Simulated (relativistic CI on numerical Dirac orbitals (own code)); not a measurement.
## Level scheme of Mt47+

These numbers are calculated, not measured: Dirac-Coulomb-Breit CI, KLI orbitals optimised for each configuration, model QED, unscaled Slater integrals (own radial code, finite nucleus).

CI space (outside the closed core [Kr] 4d10): 4f14 5s2, 4f14 5s 5p, 4f14 5s 5d, 4f14 5s 5f, 4f14 5s 5g, 4f14 5p 5d, 4f13 5s2 5p, 4f14 5p2, 4f13 5p3, 4f14 5d2, 4f13 5p 5d2, 4f14 5f2, 4f13 5p 5f2, 4f14 5p 5f, 4f13 5p2 5f. Double excitations out of closed p, d and f shells are left out; levels of such configurations are missing from the list, as are those of other unlisted configurations, and high levels can miss mixing partners.

| No. | Configuration | Term | J | E (eV) | % | Next component (%) |
| --- | --- | --- | --- | --- | --- | --- |
| 1 | 4f14 5s2 | 1S | 0 | 0.000 | 100 |  |
| 2 | 4f14 5s 5p | 3P° | 0 | 95.327 | 100 |  |
| 3 | 4f14 5s 5p | 3P° | 1 | 102.917 | 71 | 29 1P° |
| 4 | 4f14 5p2 | 3P | 0 | 214.885 | 68 | 32 1S |
| 5 | 4f14 5s 5p | 3P° | 2 | 326.455 | 100 |  |
| 6 | 4f14 5s 5p | 1P° | 1 | 340.074 | 70 | 29 3P° |
| 7 | 4f14 5p2 | 3P | 1 | 438.717 | 100 |  |
| 8 | 4f14 5p2 | 1D | 2 | 440.247 | 64 | 33 3P |
| 9 | 4f13 5s2 5p | 3D | 3 | 451.633 | 56 | 29 3F |
| 10 | 4f13 5s2 5p | 3G | 4 | 452.275 | 42 | 33 1G |
| 11 | 4f13 5s2 5p | 3G | 3 | 483.553 | 74 | 18 1F |
| 12 | 4f13 5s2 5p | 3F | 2 | 485.320 | 43 | 33 1D |
| 13 | 4f14 5s 5d | 3D | 1 | 492.595 | 100 |  |
| 14 | 4f14 5s 5d | 3D | 2 | 496.415 | 70 | 27 1D |
| 15 | 4f14 5s 5d | 3D | 3 | 532.531 | 100 |  |
| 16 | 4f14 5s 5d | 1D | 2 | 539.010 | 69 | 29 3D |
| 17 | 4f14 5p 5d | 3F° | 2 | 593.814 | 75 | 20 1D° |
| 18 | 4f14 5p 5d | 3D° | 1 | 608.195 | 52 | 31 1P° |
| 19 | 4f14 5p 5d | 3P° | 2 | 641.561 | 48 | 34 3D° |
| 20 | 4f14 5p 5d | 3F° | 3 | 642.062 | 49 | 29 1F° |
| 21 | 4f14 5p2 | 3P | 2 | 670.631 | 65 | 35 1D |
| 22 | 4f14 5p2 | 1S | 0 | 677.993 | 68 | 32 3P |
| 23 | 4f13 5s2 5p | 3G | 5 | 682.806 | 100 |  |
| 24 | 4f13 5s2 5p | 1D | 2 | 683.588 | 54 | 42 3D |
| 25 | 4f13 5s2 5p | 1F | 3 | 685.222 | 43 | 40 3D |
| 26 | 4f13 5s2 5p | 3F | 4 | 687.060 | 71 | 24 1G |
| 27 | 4f13 5s2 5p | 3D | 1 | 713.195 | 100 |  |
| 28 | 4f13 5s2 5p | 3G | 4 | 715.751 | 53 | 42 1G |
| 29 | 4f13 5s2 5p | 3F | 2 | 717.253 | 53 | 34 3D |
| 30 | 4f13 5s2 5p | 3F | 3 | 718.761 | 49 | 25 1F |
| 31 | 4f14 5s 5f | 3F° | 2 | 730.227 | 100 |  |
| 32 | 4f14 5s 5f | 3F° | 3 | 730.863 | 71 | 28 1F° |
| 33 | 4f14 5s 5f | 3F° | 4 | 740.760 | 100 |  |
| 34 | 4f14 5s 5f | 1F° | 3 | 744.676 | 70 | 28 3F° |
| 35 | 4f14 5p 5d | 3D° | 2 | 829.572 | 51 | 25 1D° |
| 36 | 4f14 5p 5d | 3P° | 0 | 832.033 | 100 |  |
| 37 | 4f14 5p 5f | 3G | 3 | 832.917 | 73 | 19 1F |
| 38 | 4f14 5p 5d | 3P° | 1 | 833.518 | 59 | 37 3D° |
| 39 | 4f14 5p 5d | 3F° | 3 | 834.647 | 49 | 32 1F° |
| 40 | 4f14 5p 5f | 3F | 2 | 838.892 | 46 | 31 1D |
| 41 | 4f14 5p 5f | 3G | 4 | 847.111 | 42 | 31 1G |
| 42 | 4f14 5p 5f | 3D | 3 | 847.309 | 53 | 30 3F |
| 43 | 4f14 5p 5d | 3F° | 4 | 862.905 | 100 |  |
| 44 | 4f14 5p 5d | 3P° | 2 | 868.616 | 46 | 41 1D° |
| 45 | 4f14 5p 5d | 3D° | 3 | 879.104 | 61 | 38 1F° |

Energies count from the lowest computed level; ° marks odd parity.

The mean weight of the leading LS term, summed over parents, in these 45 levels is 70 %, and that of the leading jj configuration (from the same eigenvectors) 99 %, so jj coupling describes them better and the LS labels are nominal.

At this charge energies of transitions that change n are usually good to better than 1 %, and those within a shell (Δn = 0) to a few per cent.

LS names give the leading component of a level, which can be under half, so a name can repeat, a term be missing and a line seem to break the LS rules.

Timing: the calculation behind this needed 1.6 s (wall time) on one thread of Arm Neoverse V2. The host was shared, so the time is rough.
